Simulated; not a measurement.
Numerical settings for the radium ion Ra+, [Rn] 7s1. Calculated with a radial shooting solver on a logarithmic mesh with Libxc functionals: scalar-relativistic Kohn-Sham, PBE, spin-polarised, spherical densities, point nucleus; open shells are filled with parallel spins first (spin-orbit coupling, left out, can overturn this in heavy ions). The defaults (mesh step 0.008 in ln r, mesh end at 40 bohr or more with all orbitals vanishing there, Anderson mixing 0.5 over 9 steps, residual threshold near 1e-9 with the energy settled to 1e-9 hartree or 1e-11 of itself, here a cap of 86 iterations) give E = -24974.117 hartree and 7s at -7.983 eV in 15 iterations. Run on one thread of a shared host, so times are rough (Arm Neoverse V2): 0.34 s of CPU time, 0.34 s wall, 15 iterations on 2686 mesh points. Changes against that run (0 stands for a change within the tolerance of the run):

| setting | iterations | converged | E (mhartree) | e(7s) (meV) | CPU (s) |
|---|---|---|---|---|---|
| mesh step in ln r 0.12 | 4 | no | diverged | - | 0.02 |
| mesh step in ln r 0.02 | 15 | yes | +0.00092 | 0 | 0.15 |
| mesh step in ln r 0.005 | 15 | yes | 0 | 0 | 0.53 |
| mesh end (bohr) 1 | 14 | level above zero | +5.01e+05 | +2.23e+06 | 0.29 |
| mesh end (bohr) 5 | 14 | yes | +214 | +6.13e+03 | 0.3 |
| residual threshold 1e-16 | 86 | no | 0 | 0 | 0.79 |
| residual threshold 0.1 | 9 | yes | +0.0024 | +0.386 | 0.24 |
| mixing 0.05 | 19 | yes | 0 | 0 | 0.43 |
| linear mixing, mixing 1 | 86 | no | +1.05e+06 | +6.38e+03 | 5 |
| linear mixing, mixing 0.5 | 30 | yes | 0 | 0 | 0.55 |
| mixing history 2 | 20 | yes | 0 | 0 | 0.39 |
| iteration cap 3 | 3 | no | -216 | -523 | 0.1 |

Settled on a wrong energy, with an occupied level pushed above zero by the early mesh end: mesh end (bohr) 1 (+501 hartree). Apart from these: settings that end as converged yet miss the energy by more than 1 mhartree: mesh end (bohr) 5 (+0.214 hartree). A mesh that ends early acts as a hard wall.
